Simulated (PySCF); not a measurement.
Question: Write Cartesian coordinates for `CCCc1ccc2c(c1)OBO2` as optimised with PBE0-D3(BJ)/def2-SVP.

Answer: 
```
atom  x, y, z in Å
C1    -2.5722    1.0442   -0.5341
C2    -2.6696   -0.3622    0.0336
C3    -1.6414   -0.6640    1.1292
C4    -0.2140   -0.5790    0.6548
C5     0.3450   -1.6432   -0.0723
C6     1.6476   -1.6074   -0.5779
C7     2.3763   -0.4577   -0.3308
C8     1.8359    0.6068    0.3877
C9     0.5486    0.5754    0.8934
O10    2.7734    1.5967    0.4793
B11    3.8822    1.1180   -0.1867
O12    3.6564   -0.1442   -0.6921
H13   -3.3522    1.2258   -1.2887
H14   -2.6919    1.8031    0.2568
H15   -1.5964    1.2191   -1.0132
H16   -3.6786   -0.5267    0.4484
H17   -2.5511   -1.0993   -0.7798
H18   -1.8296   -1.6738    1.5289
H19   -1.7908    0.0354    1.9686
H20   -0.2620   -2.5362   -0.2444
H21    2.0757   -2.4415   -1.1355
H22    0.1459    1.4195    1.4562
H23    4.9071    1.7209   -0.3088
```

Any rigid rotation of these coordinates is as good. Atoms count from 1 in this order. The 6-membered ring C4–C5–C6–C7–C8–C9 has internal angles of 116.6° to 122.6°; it is planar, 0.00 Å rms from its mean plane, widest ring torsion 0°. Of the pairs four or more bonds apart, C4···H15 is among the closest relative to their van der Waals radii: 2.82 Å, 97 % of the sum of Bondi's values. The 5-membered ring C7–C8–O10–B11–O12 has internal angles of 105.5° to 111.3° (sum 540°, against 540° for a flat polygon); it is planar, 0.00 Å rms from its mean plane, widest ring torsion 0°. O10 (ring oxygen) is bent (angle 105.5°).

Bonds between heavy atoms (Å): C1–C2 1.520, C2–C3 1.533, C3–C4 1.507, C4–C5 1.405, C5–C6 1.398, C6–C7 1.383, C7–C8 1.393, C8–C9 1.383, C8–O10 1.366, O10–B11 1.379, B11–O12 1.378, C4–C9 1.404, C7–O12 1.367.

Computed, not measured: PBE0-D3(BJ)/def2-SVP geometry optimisation, gas phase in PySCF 2.14.0.

Point group: C1 (no symmetry element, even within 0.4 Å). No PBE0-D3(BJ)/def2-SVP frequencies stand behind this structure, so it isn't proved a minimum. The numbers are those of one conformer (C1–C2–C3–C4 -62°, C2–C3–C4–C5 -79°).

The PBE0-D3(BJ)/def2-SVP geometry optimisation behind this (23 atoms in its input) took 6.8 min of wall time on one thread (processor not recorded).
